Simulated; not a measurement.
Stepwise reaction of `COB(N)N` with water, as a gas-phase model of exchange steps in deposition or etching. ΔE in kJ/mol; ΔG adds harmonic PBE0-D4 terms to CCSD(T)/CBS, at 1 bar.

Computed with an electronic-structure code on PBE0-D4/def2-TZVP structures; ΔE is electronic, products minus reactants. CCSD(T)/CBS adds triple-zeta CCSD(T) − MP2 to the extrapolated MP2 energy (def2 sets, frozen cores). This one scheme is used for every species. Functionals use def2-TZVPP. B3LYP here is the variant with VWN-RPA as its local correlation; programs differ in this. One conformer a species, not always the lowest.

```tsv
step	reaction	PBE-D4	B3LYP-D4	ωB97M-V	CCSD(T)/CBS	ΔG(400 K)
2	`COB(N)O` + H₂O → `COB(O)O` + NH₃	-31.0	-33.7	-34.0	-31.5	-29.9
```

Q: Give the row of step 1, `COB(N)N` + H₂O → `COB(N)O` + NH₃. (An estimate is asked.)

A: the program gave:
| step | reaction | PBE-D4 | B3LYP-D4 | ωB97M-V | CCSD(T)/CBS | ΔG(400 K) |
| --- | --- | --- | --- | --- | --- | --- |
| 1 | `COB(N)N` + H₂O → `COB(N)O` + NH₃ | -37.0 | -38.8 | -39.0 | -36.1 | -29.0 |

Q: By hand: ΔE of the 2 steps together at CCSD(T)/CBS.

A: (-36.1) + (-31.5) = -67.6 kJ/mol, or -33.8 kJ/mol a step.

In ΔE the steps differ by no more than 4.6 kJ/mol. All are downhill at CCSD(T)/CBS. ΔG lies between -29.9 and -29.0 kJ/mol a step. PBE-D4 differs from CCSD(T)/CBS by -0.9 to 0.5 kJ/mol a step. Isolated molecules leave out the surface, adducts and barriers. Largest T1 diagnostic: 0.012.

Wall-clock times of runs on species here (3 to 12 atoms): PBE-D4/def2-TZVPP single point (5 runs), 0.25 to 1.9 s each; B3LYP-D4/def2-TZVPP single point (5 runs), 0.25 to 3 s each; PBE0-D4/def2-TZVP relaxation (5 runs), 0.8 to 59 s each; CCSD(T)/def2-TZVPP single point (5 runs), 0.3 s to 2.3 min each. They ran on 2 to 4 threads of AMD EPYC 7R13 or Arm Neoverse V2 (where recorded). Some hosts were shared with other jobs. The program was a development build.
